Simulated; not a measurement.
Kinetic energies: the exact non-interacting value of the Kohn-Sham orbitals and orbital-free approximations, as 100 (|E| - |E exact|)/|E exact|, negative where the magnitude is too small. Species: I41+ [Ne] 3s2; Lr3+ [Rn] 5f14; S+ [Ne] 3s2 3p3; Kr3+ [Ar] 3d10 4s2 4p3. Calculated with a radial shooting solver on a logarithmic mesh with Libxc functionals: non-relativistic Kohn-Sham, LDA (Slater exchange, Perdew-Wang correlation), spin-polarised, spherical densities, point nucleus. Every spin shell is full or empty, so the densities are truly spherical. Functionals are evaluated on that one density, not self-consistently.

functional          I41+     Lr3+       S+     Kr3+
exact (hartree)  5384.79  33541.9  395.558  2745.17
Thomas-Fermi       -6.54    -4.24    -7.27    -5.89
von Weizsacker    -46.11   -67.51   -39.32   -53.62
TF + vW           +47.35   +28.24   +53.40   +40.49
TF + vW/5          +4.24    +2.25    +4.86    +3.38
Perdew 92          -0.54    -0.63    -0.52    -0.73
Thakkar            -0.21    -0.84    -0.05    -0.50
LKT               +26.55   +14.47   +30.56   +21.79
PG1               +21.37   +11.25   +24.74   +17.22
DePristo-Kress     +0.05    -0.20    +0.06    -0.09
Ernzerhof          -0.01    -0.45    +0.09    -0.39

Time and hardware: 4 timed runs behind this needed 0.15 to 0.49 s of wall time each, on one thread (processor not recorded).
